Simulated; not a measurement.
CH3Cl3Zr⁺, that is ZrMeCl3 with one electron fewer. Total charge 1; doublet. Geometry PBE-D4/def2-SVP, that of the neutral singlet; atoms count from 1.

```xyz
8

Zr   -0.792   -0.183   -0.602
C     0.917    0.212    0.698
H     1.181    1.293    0.679
H     1.805   -0.371    0.365
H     0.684   -0.073    1.748
Cl   -1.135   -2.498   -0.462
Cl   -0.115    0.539   -2.728
Cl   -2.546    1.082    0.304
```

In the def2 sets Zr takes a core potential; there is no spin–orbit coupling.

(1) Estimate the Mulliken populations from the PBE0/def2-TZVP orbitals of the program.

(2) Where does the spin sit?

(3) And the Mayer bond orders between bonded heavy atoms (over 0.3)?

## Answers

(1) 
| atom | charge (e) | spin (α − β) | d electrons |
| --- | --- | --- | --- |
| Zr1 | 1.26 | 0.17 | 1.98 |
| C2 | -0.44 | 0.77 | – |
| H3 | 0.26 | 0.00 | – |
| H4 | 0.26 | 0.00 | – |
| H5 | 0.26 | 0.00 | – |
| Cl6 | -0.20 | 0.02 | – |
| Cl7 | -0.20 | 0.02 | – |
| Cl8 | -0.20 | 0.02 | – |
Mulliken values and Mayer orders depend strongly on the basis.

(2) Summed by element: Zr 0.17, C 0.77, H 0.01, Cl 0.05, of 1 unpaired in all. Largest on single atoms: C2 0.77, Zr1 0.17, Cl7 0.02.

(3) Zr1–C2 0.51 (2.18 Å); Zr1–Cl6 1.31 (2.34 Å); Zr1–Cl7 1.31 (2.34 Å); Zr1–Cl8 1.31 (2.34 Å).
